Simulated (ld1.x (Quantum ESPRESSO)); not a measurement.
PBE ultrasoft dataset for indium (In), scalar-relativistic all-electron reference.

* Element: In (Z = 49)
* Generator: ld1.x (Quantum ESPRESSO) 7.5
* Type: ultrasoft
* Functional: PBE
* Relativity: scalar-relativistic
* Frozen core: [Kr] 4d10
* Valence charge: 3
* Reference configuration: 5s2 5p1
* Partial waves: 5s (bound): rcut 1.45, rcutus 2.05 bohr; 5s channel at 0.7 Ry: rcut 1.45, rcutus 2.05 bohr; 5p (bound): rcut 2.05, rcutus 2.50 bohr; 5p channel at 0.25 Ry: rcut 2.05, rcutus 2.50 bohr; 5d channel at 0.1 Ry: rcut 1.80, rcutus 2.20 bohr
* Local potential: all-electron potential smoothed inside 1.80 bohr (lloc = -1)
* Core correction: none
* Augmentation charge: built from norm-conserving waves at rcut, not smoothed further

All-electron outer shells of the reference configuration (PBE, scalar-relativistic, ld1.x):

```json
{"shell": "4p", "level (eV)": "-78.13", "outermost node (bohr)": "0.42", "outermost maximum (bohr)": "0.82"}
{"shell": "4d", "level (eV)": "-18.62", "outermost node (bohr)": "0.40", "outermost maximum (bohr)": "0.94"}
{"shell": "5s", "level (eV)": "-8.21", "outermost node (bohr)": "1.02", "outermost maximum (bohr)": "2.16"}
{"shell": "5p", "level (eV)": "-2.52", "outermost node (bohr)": "1.14", "outermost maximum (bohr)": "2.85"}
```

Calculated quality:

```
Configuration tests                       : 1 of 7 tests not solved or not reliable; not counted: 5s1 5p0 (pseudo-atom not self-consistent, printed error +253 meV)
Lowest eigenvalue of the overlap operator : -0.04 (d channel); it is negative, so in a basis up to 400 Ry S is not positive definite and the file is unfit for use
```

The ghost test of this file was not conclusive. Its overlap operator is not positive definite in a basis up to 400 Ry (lowest eigenvalue d -0.04), so the file is unfit for use: the generalised eigenproblem breaks down once the basis is large enough, and its test numbers describe a broken file.

Generation and tests took about 2.4 s on one core of a shared server CPU.
